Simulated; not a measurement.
The numbers below are computed, except where a source is named.
Cm+, 95 electrons, occupied as [Rn] 5f7 7s2.

Code: a radial shooting solver on a logarithmic mesh with Libxc functionals. Model: Dirac Kohn-Sham, BLYP, spin-unpolarised, spherical densities, finite nucleus; open shells fill j = l - 1/2 first; Fermi nuclear charge, rms radius 5.8153 fm.

Energy parts (eV):
total: -852823.44
kinetic: 1068420.87
electron-nucleus: -2222279.32
Hartree: 315165.43
exchange-correlation: -14130.42

Orbitals (lengths in bohr, moments of r in powers of bohr; <r^-3> diverges for s and p1/2; r(90%) holds 90 % of the orbital's charge):
| orbital | occ. | eigenvalue (eV) | r(90%) | <r^2> | <r^-3> | <r> |
|---|---|---|---|---|---|---|
| 1s1/2 | 2 | -128378.7 | 0.0238 | 0.0002319 | - | 0.01281 |
| 2s1/2 | 2 | -24381.54 | 0.0840 | 0.003390 | - | 0.05290 |
| 2p1/2 | 2 | -23576.94 | 0.0724 | 0.002309 | - | 0.04254 |
| 2p3/2 | 4 | -18836.80 | 0.0868 | 0.003468 | 41300 | 0.05333 |
| 3s1/2 | 2 | -6246.236 | 0.204 | 0.02196 | - | 0.1380 |
| 3p1/2 | 2 | -5872.306 | 0.196 | 0.01961 | - | 0.1292 |
| 3p3/2 | 4 | -4767.993 | 0.223 | 0.02568 | 10440 | 0.1486 |
| 3d3/2 | 4 | -4172.790 | 0.199 | 0.01916 | 1866 | 0.1278 |
| 3d5/2 | 6 | -3954.252 | 0.206 | 0.02076 | 1399 | 0.1334 |
| 4s1/2 | 2 | -1638.105 | 0.428 | 0.1009 | - | 0.2987 |
| 4p1/2 | 2 | -1465.965 | 0.429 | 0.09999 | - | 0.2961 |
| 4p3/2 | 4 | -1171.867 | 0.482 | 0.1265 | 2820 | 0.3337 |
| 4d3/2 | 4 | -897.4265 | 0.486 | 0.1245 | 477.5 | 0.3287 |
| 4d5/2 | 6 | -844.1348 | 0.502 | 0.1327 | 347.8 | 0.3397 |
| 4f5/2 | 6 | -482.7364 | 0.501 | 0.1232 | 88.20 | 0.3250 |
| 4f7/2 | 8 | -468.3488 | 0.509 | 0.1272 | 82.06 | 0.3304 |
| 5s1/2 | 2 | -378.4474 | 0.866 | 0.4218 | - | 0.6141 |
| 5p1/2 | 2 | -309.1574 | 0.903 | 0.4532 | - | 0.6352 |
| 5p3/2 | 4 | -235.8665 | 1.02 | 0.5739 | 699.4 | 0.7150 |
| 5d3/2 | 4 | -133.9403 | 1.15 | 0.7089 | 99.94 | 0.7900 |
| 5d5/2 | 6 | -123.0033 | 1.19 | 0.7596 | 71.58 | 0.8178 |
| 5f5/2 | 6 | -14.6020 | 1.94 | 1.800 | 9.009 | 1.211 |
| 5f7/2 | 1 | -13.2115 | 2.02 | 1.927 | 8.114 | 1.250 |
| 6s1/2 | 2 | -62.9304 | 1.92 | 2.031 | - | 1.348 |
| 6p1/2 | 2 | -42.3898 | 2.16 | 2.530 | - | 1.500 |
| 6p3/2 | 4 | -30.4679 | 2.53 | 3.447 | 107.2 | 1.749 |
| 7s1/2 | 2 | -10.4067 | 5.03 | 13.62 | - | 3.488 |

The highest occupied level is 7s1/2 at -10.407 eV. Summed over all electrons, <r^2> = 78.69 bohr^2, which gives a Langevin (diamagnetic) susceptibility term of -62.3 x 10^-6 cm^3/mol. The density falls to 0.001 e/bohr^3 at r = 4.81 bohr. The electron density at the nucleus is 8.674e+06 e/bohr^3.

The run behind this took 0.27 s of wall time on one thread (processor not recorded).
